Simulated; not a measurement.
Harmonic frequencies (cm⁻¹) at PBE0-D4/def2-TZVP from the program: 48, 128, 153, 178, 494, 548, 550, 609, 617, 779, 789, 1228, 1446, 1448, 1970, 3078, 3181, 3183.

Problem. Which molecule is it?
A. `C[O][SnH][F]`•
B. `[CH3][Sn]([OH])[F]`•
C. `[F][Ga][O][SiH3]`•
D. `[CH3][SnH]([O])[F]`•

Solution. D.

Wall times of runs on species here: PBE0-D4/def2-TZVP vibrational analysis (4 runs), 45 to 91 s each. They ran on 4 threads of various AMD EPYC, Arm Neoverse and Intel Xeon processors. Shared hosts; development build.
